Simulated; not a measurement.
Consider the formal exchange of groups at the Si–Si bond: `N[SiH2][SiH2]CO` + `C#COC=O` → `N[SiH2]OC=O` + `C#C[SiH2]CO`.

Isolated molecules relaxed with PBE0-D4/def2-TZVP; ΔE leaves out vibrations. CBS: MP2 limit from def2 TZ/QZ plus the TZ coupled-cluster correction, frozen cores. This one scheme is used for every species. Functionals use def2-TZVPP. One conformer a species, not always the lowest.

CCSD(T)/CBS gives -278.6 kJ/mol.

Question: Another level gave -263.8 kJ/mol. Which?
A. ωB97M-V/def2-TZVPP
B. ωB97X-V/def2-TZVPP
C. MP2/def2-TZVPP
D. PBE/def2-TZVPP

Answer: B. ωB97X-V -263.8, MP2/def2-TZVPP -288.0, ωB97M-V -274.7, PBE -232.4 kJ/mol.

Largest T1 diagnostic among the species: 0.016.

From PBE to PBE0 (25 % exact exchange), in def2-TZVPP and without D4, ΔE moves by −14.2 kJ/mol. In def2-TZVPP, CCSD(T) changes the Hartree–Fock value by +18.0 kJ/mol (the triples alone add +2.7 kJ/mol) and MP2 changes it by +4.9 kJ/mol.

CCSD(T)/CBS has its own doubt, a few kJ/mol and more with outer-core shells, so smaller differences from it don't rank the levels.

Wall times of runs on species here (7 to 14 atoms): PBE0-D4/def2-TZVPP single point (4 runs), 1.4 to 3.6 s each on 2 to 4 threads; PBE0-D4/def2-TZVP vibrational analysis, 2.9 min on 4 threads. They ran on various AMD EPYC and Intel Xeon processors (where recorded). Some hosts were shared with other jobs. The program was a development build.
